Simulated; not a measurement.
Reactions of CH8AlBOSi, SMILES `[BH2][AlH][O][SiH2]C`.

Gas-phase electronic energies from the program, PBE0-D4/def2-TZVP geometries. CCSD(T)/CBS is the MP2 limit (def2-TZVPP, def2-QZVPP) plus CCSD(T) − MP2 in def2-TZVPP, frozen cores. This one scheme is used for every species, atoms too. Functionals use def2-TZVPP. Open shells (•) are unrestricted, without spin–orbit coupling. Spin–orbit coupling would lower the free atoms: a little for Al, B, C, O, Si. def2 core potentials past Kr. For Te outer-core shells are correlated without core-valence functions, so the limit isn't a true one: a few kJ/mol of doubt a bond, and 10 to 20 or more in all where bonds break to atoms. One conformer a species, not always the lowest.

| reaction | CCSD(T)/CBS(def2) (kJ/mol) |
| --- | --- |
| `[BH2][AlH][O][SiH2]C` → `CO[SiH2][BH][AlH2]` | 276 |
| `[BH2][AlH][O][SiH2]C` + CH₃SH → `[BH2][AlH][S]C` + `C[SiH2]O` | 49 |
| `[BH2][AlH][O][SiH2]C` → `[CH3][Al]([SiH3])[BH]O` | ? |
| `[BH2][AlH][O][SiH2]C` + `OB(O)[TeH]` → `C[SiH2][Te]B(O)O` + `[BH2][AlH][OH]` | 41 |
| `[BH2][AlH][O][SiH2]C` → `[BH2][AlH][OH]` + `C[SiH]` | 349 |
| `[BH2][AlH][O][SiH2]C` + `CN([SiH3])[SiH2]F` → `[BH2][AlH][N](C)[SiH3]` + `C[SiH2]O[SiH2]F` | 10 |
| `[BH2][AlH][O][SiH2]C` + `BN[SiH3]` → `BN([SiH3])[SiH2]C` + `[BH2][AlH][OH]` | 65 |
| `[BH2][AlH][O][SiH2]C` → Al• + B• + C• + 8 H• + O• + Si• | 4480 |
| `[BH2][AlH][O][SiH2]C` + `O[SiH3]` → `[BH2][AlH][O][SiH3]` + `C[SiH2]O` | ? |
| `[BH2][AlH][O][SiH2]C` + `C=O` → `C[SiH2]C=O` + `[BH2][AlH][OH]` | ? |

Q: Fill in the missing values. (Estimate.)

A: Computed: `[BH2][AlH][O][SiH2]C` → `[CH3][Al]([SiH3])[BH]O`: +115.2 kJ/mol; `[BH2][AlH][O][SiH2]C` + `O[SiH3]` → `[BH2][AlH][O][SiH3]` + `C[SiH2]O`: +0.5 kJ/mol; `[BH2][AlH][O][SiH2]C` + `C=O` → `C[SiH2]C=O` + `[BH2][AlH][OH]`: +129.4 kJ/mol.

Largest T1 diagnostic: 0.018, for Al•.

Wall times of runs on species here (4 to 15 atoms): PBE0-D4/def2-TZVPP single point (19 runs), 0.35 to 6 s each on 2 to 4 threads, plus one NVIDIA H100 GPU for 2 of the runs; PBE0-D4/def2-TZVP vibrational analysis (14 runs), 4 s to 4.7 min each on 2 to 4 threads, plus one NVIDIA H100 GPU for one of the runs. They ran on various AMD EPYC, Arm Neoverse and Intel Xeon processors (where recorded). Some hosts and some GPUs were shared, and the program was a development build.
